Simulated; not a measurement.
An input meant for C₂₂H₆₁O₂₀Sn₁₂⁺ (charge 1, triplet).

```yaml
crystal:
  periodic: [false, false, false]
  atoms:
    - {symbol: Sn, position_ang: [0.143023, 2.161998, 3.819048]}
    - {symbol: Sn, position_ang: [2.133149, 3.009028, 0.393700]}
    - {symbol: Sn, position_ang: [3.146099, 0.146485, 1.996653]}
    - {symbol: Sn, position_ang: [0.301923, 2.370725, -2.256964]}
    - {symbol: Sn, position_ang: [2.056274, -2.558826, 0.483133]}
    - {symbol: Sn, position_ang: [-2.440066, 0.424513, 2.357320]}
    - {symbol: Sn, position_ang: [-0.161076, -1.869714, 2.825532]}
    - {symbol: Sn, position_ang: [-1.825185, 2.821073, 0.223146]}
    - {symbol: Sn, position_ang: [2.541852, 0.145657, -1.328325]}
    - {symbol: Sn, position_ang: [-0.152291, -1.507026, -2.571089]}
    - {symbol: Sn, position_ang: [-1.896068, -2.684668, 0.093526]}
    - {symbol: Sn, position_ang: [-2.903844, 0.173424, -1.503640]}
    - {symbol: O, position_ang: [1.732810, 0.916430, 0.583675]}
    - {symbol: O, position_ang: [-0.643757, 0.066671, 3.417494]}
    - {symbol: O, position_ang: [-1.437824, 2.294915, 2.191202]}
    - {symbol: O, position_ang: [0.115919, 3.339253, -0.371389]}
    - {symbol: O, position_ang: [2.329352, 2.326955, -1.609735]}
    - {symbol: O, position_ang: [1.853195, -1.580080, 2.365532]}
    - {symbol: O, position_ang: [3.520413, -1.043412, 0.270959]}
    - {symbol: O, position_ang: [-1.710103, 1.957143, -1.723296]}
    - {symbol: O, position_ang: [0.784262, 0.393484, -2.589613]}
    - {symbol: O, position_ang: [0.027750, -2.968497, 1.016870]}
    - {symbol: O, position_ang: [1.570554, -1.812455, -1.371143]}
    - {symbol: O, position_ang: [-2.981333, 1.106318, 0.498184]}
    - {symbol: O, position_ang: [-3.031333, 1.056318, 0.448184]}
    - {symbol: O, position_ang: [-1.222843, -0.919912, -0.842479]}
    - {symbol: O, position_ang: [1.288867, 3.418450, 2.358591]}
    - {symbol: O, position_ang: [2.100072, 1.083193, 3.653280]}
    - {symbol: O, position_ang: [3.927072, 2.074807, 1.288484]}
    - {symbol: O, position_ang: [-1.113291, -3.357392, -1.842993]}
    - {symbol: O, position_ang: [-2.054994, -0.678174, -3.332759]}
    - {symbol: O, position_ang: [-3.688438, -1.743663, -0.783062]}
    - {symbol: C, position_ang: [2.957259, 5.015719, 0.191991]}
    - {symbol: C, position_ang: [3.937762, 5.407658, 1.292109]}
    - {symbol: C, position_ang: [4.863381, -0.457931, 3.195759]}
    - {symbol: C, position_ang: [4.485297, -1.172427, 4.490535]}
    - {symbol: C, position_ang: [0.255918, 3.565953, -4.057267]}
    - {symbol: C, position_ang: [1.492225, 3.312238, -4.918006]}
    - {symbol: C, position_ang: [2.969786, -4.512619, 0.631781]}
    - {symbol: C, position_ang: [2.461106, -5.282420, 1.850888]}
    - {symbol: C, position_ang: [-4.173785, 0.670892, 3.627519]}
    - {symbol: C, position_ang: [-4.893602, 1.987439, 3.341409]}
    - {symbol: C, position_ang: [-0.416574, -3.184081, 4.525620]}
    - {symbol: C, position_ang: [-1.746892, -2.932881, 5.232805]}
    - {symbol: C, position_ang: [-3.048847, 4.597792, 0.047683]}
    - {symbol: C, position_ang: [-2.857951, 5.288299, -1.301573]}
    - {symbol: C, position_ang: [4.197765, -0.059160, -2.717386]}
    - {symbol: C, position_ang: [4.720336, -1.487262, -2.801188]}
    - {symbol: C, position_ang: [0.506060, -2.323865, -4.472450]}
    - {symbol: C, position_ang: [-0.574136, -3.110621, -5.206997]}
    - {symbol: C, position_ang: [-2.866306, -4.549912, 0.639546]}
    - {symbol: C, position_ang: [-3.692153, -5.154967, -0.490844]}
    - {symbol: C, position_ang: [-4.743751, 0.938657, -2.370383]}
    - {symbol: C, position_ang: [-4.524578, 1.687771, -3.680592]}
    - {symbol: H, position_ang: [0.771922, 4.239390, 2.230697]}
    - {symbol: H, position_ang: [2.091430, 0.392248, 4.346219]}
    - {symbol: H, position_ang: [4.479094, 2.607356, 1.892674]}
    - {symbol: H, position_ang: [-0.603448, -4.188632, -1.872278]}
    - {symbol: H, position_ang: [-2.024672, -0.114051, -4.127982]}
    - {symbol: H, position_ang: [-4.562374, -1.805464, -0.355219]}
    - {symbol: H, position_ang: [3.416350, 5.027258, -0.816759]}
    - {symbol: H, position_ang: [2.069336, 5.680210, 0.159933]}
    - {symbol: H, position_ang: [4.257595, 6.466112, 1.188126]}
    - {symbol: H, position_ang: [3.492698, 5.294197, 2.301865]}
    - {symbol: H, position_ang: [4.861639, 4.794112, 1.255784]}
    - {symbol: H, position_ang: [5.443250, -1.107682, 2.509681]}
    - {symbol: H, position_ang: [5.461815, 0.457220, 3.379097]}
    - {symbol: H, position_ang: [5.387251, -1.544829, 5.021123]}
    - {symbol: H, position_ang: [3.961937, -0.495746, 5.199216]}
    - {symbol: H, position_ang: [3.824563, -2.043676, 4.303457]}
    - {symbol: H, position_ang: [-0.695252, 3.316871, -4.569849]}
    - {symbol: H, position_ang: [0.182560, 4.617730, -3.712972]}
    - {symbol: H, position_ang: [1.483510, 3.960585, -5.818964]}
    - {symbol: H, position_ang: [2.427248, 3.518744, -4.360180]}
    - {symbol: H, position_ang: [1.543353, 2.260415, -5.265569]}
    - {symbol: H, position_ang: [2.745892, -5.029854, -0.323915]}
    - {symbol: H, position_ang: [4.062032, -4.323640, 0.662336]}
    - {symbol: H, position_ang: [2.930054, -6.287111, 1.904442]}
    - {symbol: H, position_ang: [2.699027, -4.757004, 2.799022]}
    - {symbol: H, position_ang: [1.361967, -5.425034, 1.814659]}
    - {symbol: H, position_ang: [-4.812430, -0.217502, 3.448199]}
    - {symbol: H, position_ang: [-3.795834, 0.604822, 4.668045]}
    - {symbol: H, position_ang: [-5.780947, 2.104087, 3.998033]}
    - {symbol: H, position_ang: [-4.234232, 2.861797, 3.515711]}
    - {symbol: H, position_ang: [-5.245138, 2.041034, 2.291148]}
    - {symbol: H, position_ang: [-0.331050, -4.212878, 4.120673]}
    - {symbol: H, position_ang: [0.459083, -3.010686, 5.183560]}
    - {symbol: H, position_ang: [-1.871063, -3.618987, 6.096518]}
    - {symbol: H, position_ang: [-1.814706, -1.896096, 5.620561]}
    - {symbol: H, position_ang: [-2.609546, -3.089808, 4.554268]}
    - {symbol: H, position_ang: [-4.091922, 4.257023, 0.212076]}
    - {symbol: H, position_ang: [-2.772036, 5.246906, 0.903550]}
    - {symbol: H, position_ang: [-3.491236, 6.197193, -1.372471]}
    - {symbol: H, position_ang: [-1.805686, 5.605112, -1.454413]}
    - {symbol: H, position_ang: [-3.132420, 4.624779, -2.146879]}
    - {symbol: H, position_ang: [3.800552, 0.326704, -3.677866]}
    - {symbol: H, position_ang: [4.962004, 0.658486, -2.357809]}
    - {symbol: H, position_ang: [5.578306, -1.556383, -3.503428]}
    - {symbol: H, position_ang: [5.065017, -1.842370, -1.809587]}
    - {symbol: H, position_ang: [3.942268, -2.193449, -3.156048]}
    - {symbol: H, position_ang: [0.865297, -1.444570, -5.045109]}
    - {symbol: H, position_ang: [1.394978, -2.938986, -4.223897]}
    - {symbol: H, position_ang: [-0.194673, -3.503841, -6.173675]}
    - {symbol: H, position_ang: [-0.932912, -3.973294, -4.610821]}
    - {symbol: H, position_ang: [-1.463436, -2.485646, -5.423547]}
    - {symbol: H, position_ang: [-2.039855, -5.211419, 0.970469]}
    - {symbol: H, position_ang: [-3.473723, -4.303512, 1.534234]}
    - {symbol: H, position_ang: [-4.170953, -6.104752, -0.171954]}
    - {symbol: H, position_ang: [-4.496054, -4.469762, -0.826511]}
    - {symbol: H, position_ang: [-3.071414, -5.373600, -1.382546]}
    - {symbol: H, position_ang: [-5.408548, 0.059995, -2.490765]}
    - {symbol: H, position_ang: [-5.172184, 1.586396, -1.579013]}
    - {symbol: H, position_ang: [-5.475001, 2.120964, -4.057778]}
    - {symbol: H, position_ang: [-3.800591, 2.519575, -3.561311]}
    - {symbol: H, position_ang: [-4.142163, 1.017089, -4.477559]}
basis:
  gaussian: {orbitals: def2-SVP, fitting: {mean_field: def2-universal-jkfit}}
total_charge: 1
magnetization: {spin_polarized: true, initial_magnetization: 2}
hamiltonian: {xc: {name: wB97X}}
scf: {lower_state_search: off}
```

```sh
$ dft run in.yaml --threads 11 --pin off --events-out ev --progress --plain --max-ram 174080MiB --backend cuda --devices 0, --max-vram 75GiB
```

Output, abridged:

```
Functional definition: wB97X
6904 factors; integrals over basis functions are off by at most 2.3e-1 eV
6904 factors; integrals over basis functions are off by at most 4.2e-7 eV
mean field evaluation 1: about -127608.6600 eV, gradient 1.8e2 eV
mean field evaluation 2: about -124928.8165 eV, gradient 7.2e2 eV
mean field evaluation 4: about -127460.2371 eV, gradient 1.9e2 eV
mean field evaluation 8: about -127753.9848 eV, gradient 3.2e0 eV
mean field evaluation 16: about -127754.3107 eV, gradient 3.0e-1 eV
mean field evaluation 32: about -127754.3219 eV, gradient 2.8e-3 eV
mean field -127754.32195091 eV, -4694.8847367065 hartree, gradient 9.0e-6 eV, S^2 2.014556; 0 other end points of the search recorded, 0 dependent functions left out
reference -127754.32184356 eV, -4694.8847327613 hartree; 309, 307 occupied and 896, 898 virtual orbitals, 6904 factors
Total energy: -127754.32184356 eV, -4694.8847327613 hartree
Checks for a lower state left out: stability, starts, cluster_reference, orbital_swaps, neighbouring_geometries, increment
```

**Question.** What is wrong with this run?

**Answer.** One atom was put on top of another. The run converged. The result belongs to that input, not to the species as meant.

Run time: the calculation behind this (115 atoms in its input) took 51 s of wall time on one NVIDIA H100 GPU, with 11 threads of AMD EPYC 7R13. The host was shared, and the program was a development build.
